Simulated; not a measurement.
**Strength of the C–Sn bond: SnH2(CH3)Cl → SnH2Cl + CH3**

Species: SnH2(CH3)Cl, singlet; SnH2Cl `[Cl][SnH2]`, doublet; CH3 (methyl radical) `[CH3]`, doublet. 

Shapes, held fixed at every level: PBE0-D4/def2-TZVP. Programs: an electronic-structure code. The zero-point and thermal change to 298 K, harmonic and unscaled (PBE0-D4/def2-TZVP), is -15.9 kJ/mol.

```csv
level,kind,ΔH(298 K) (kJ/mol),less CCSD(T)/def2-TZVPP,core time (sum over the molecules)
PBE-D4/def2-TZVPP,GGA,+280.9,-10.8,6.2 s
r2SCAN-D4/def2-TZVPP,meta-GGA,+263.0,-28.7,15 s
B3LYP-D4/def2-TZVPP,global hybrid,+269.8,-21.9,11 s
BHLYP-D4/def2-TZVPP,global hybrid,+268.2,-23.5,9.3 s
wB97M-V/def2-TZVPP,range-separated hybrid,+290.7,-1.0,34 s
CCSD/def2-TZVPP,coupled cluster or CI,+282.3,-9.4,–
CCSD(T)/def2-TZVPP,coupled cluster or CI,+291.7,0.0,78 s
```

The highest level, CCSD(T)/def2-TZVPP, gives ΔH(298 K) = +291.7 kJ/mol; the levels span +263.0 to +291.7. The column of differences is taken from that level and isn't an error. No measured value is set beside it here. Open shells run unrestricted unless RO is named. For atoms past krypton def2 sets carry core potentials with scalar relativity. Correlated rows may include outer-core shells of Sn, which these sets cover unevenly. Core time is wall time times threads, on shared x86 and Arm servers, and rough.

Cost: 21 timed runs behind this (inputs of 4 to 8 atoms) needed 0.35 to 74 s of wall time each (median 1.8 s), on 2 threads (processor not recorded). For example: PBE-D4/def2-TZVPP single point (3 runs), 0.45 to 1.8 s each; PBE0-D4/def2-TZVP vibrational analysis (3 runs), 3.1 to 74 s each. The times give a sense of scale, and aren't a controlled comparison. The program was a development build.
